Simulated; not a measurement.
Start from `C#CCCC` and change one atom or group to get `CCC[SiH2]S`.

PBE0-D4/def2-TZVP geometries, multiplicity 1. Each molecule was computed in one conformer, which needn't be the lowest.

```json
{"property": "HOMO–LUMO gap (ωB97M-V/def2-TZVPP) / eV", "`C#CCCC`": "12.44"}
{"property": "LUMO energy (PBE/def2-TZVPP) / eV", "`C#CCCC`": "0.09"}
{"property": "HOMO–LUMO gap (PBE/def2-TZVPP) / eV", "`C#CCCC`": "6.51"}
{"property": "LUMO energy (PBE0/def2-TZVPP) / eV", "`C#CCCC`": "0.99"}
{"property": "size of the dipole moment (B3LYP/def2-TZVPP) / D", "`C#CCCC`": "0.89"}
{"property": "HOMO energy (B3LYP/def2-TZVPP) / eV", "`C#CCCC`": "-7.41"}
```

**Question.** Give the same properties after the change, and the shifts. (Estimate.)

**Answer.** The program gave:
```tsv
property	`CCC[SiH2]S`	shift
HOMO–LUMO gap (ωB97M-V/def2-TZVPP) / eV	11.53	-0.91
LUMO energy (PBE/def2-TZVPP) / eV	-0.49	-0.58
HOMO–LUMO gap (PBE/def2-TZVPP) / eV	5.57	-0.94
LUMO energy (PBE0/def2-TZVPP) / eV	0.39	-0.60
size of the dipole moment (B3LYP/def2-TZVPP) / D	1.74	0.85
HOMO energy (B3LYP/def2-TZVPP) / eV	-7.03	0.38
```

With PBE0 the HOMO rises by 0.37 eV and the LUMO falls by 0.60 eV, so the gap narrows by about 0.97 eV. PBE moves the HOMO by 0.36 eV and ωB97M-V by 0.46 eV. Dipoles are sizes alone; their direction can turn.

B3LYP here is the variant with VWN-RPA as its local correlation; programs differ in this.

Positive LUMOs are unbound, so they and the gaps depend on the basis.

Wall times of runs on species here (13 to 15 atoms): PBE0-D4/def2-TZVPP single point (2 runs), 2 to 2.7 s each on 2 to 4 threads, plus one NVIDIA H100 GPU for one of the runs; PBE0-D4/def2-TZVP vibrational analysis, 2.6 min on 4 threads. They ran on AMD EPYC 7R13 or Arm Neoverse V1. The hosts and some GPUs were shared, so the times are rough. The program was a development build.
